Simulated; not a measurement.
**Four-centre ligand exchange**

Start structure (CH6Cl2Si, singlet), relaxed at PBE0-D4/def2-TZVP:

```csv
atom,x (Å),y (Å),z (Å)
Si1,0.1081,0.8997,-0.7816
C2,1.2257,-0.3028,0.0642
Cl3,-1.2791,-0.1105,-1.9022
Cl4,-0.8762,2.0335,0.6133
H5,0.8143,1.8294,-1.6870
H6,-2.1310,-1.6335,1.7333
H7,-2.2254,-1.0719,1.2506
H8,0.6502,-0.9613,0.7176
H9,1.9642,0.2308,0.6671
H10,1.7491,-0.9133,-0.6753
```

The step: CH₄Cl₂Si ([CH3][SiH]([Cl])[Cl]) + H₂ → SiH₂Cl₂ ([Cl][SiH2][Cl]) + CH₄; bonds formed: Si1–H7, C2–H6; bonds broken: Si1–C2, H6–H7. Basis: def2-TZVPP and def2-QZVPP; cores frozen in the correlated methods. Extrapolation: Hartree–Fock as exp(−7.88 √X), correlation as X^−2.97. Energies below are by CCSD(T) at an estimated basis limit (MP2 extrapolated from triple and quadruple zeta, plus CCSD(T) − MP2 in triple zeta).

Task: What are the electronic barrier and the energy of the step, from the start structure to the end structure? (To be estimated.)

Result: The calculation gives: Barrier 3.112 eV; step energy -0.124 eV (downhill); reverse barrier, their difference, 3.236 eV. Barrier and step energy count from the start structure, the reverse barrier from the end structure.

The saddle point: One imaginary mode of 1484i cm⁻¹.
```
  pair  start (Å)  saddle (Å)  end (Å)
Si1–H7       3.67        1.65     1.47
 C2–H6       3.98        1.39     1.09
Si1–C2       1.85        2.11     3.99
 H6–H7       0.75        1.11     2.87
```

Zero-point energy (harmonic, PBE0-D4): ZPE is 1.636 eV at the start and 1.752 eV at the saddle, so the barrier goes from 3.112 to 3.228 eV.

T1 diagnostic: at most 0.010. The start structure is not quite a true minimum (one mode of 63i cm⁻¹).

Labels in which every atom is bracketed show which atoms are joined, not bond orders.

For scale, one of the runs: CCSD(T)/def2-TZVPP, 241 basis functions, launched by `dft run in.yaml --threads 4 --pin off --events-out ev --progress --plain --max-ram 9574MiB`. Time: 26 s of wall clock on 4 CPU threads of an AMD EPYC 9R45; the host was shared. Peak host memory: 4.3 GiB.
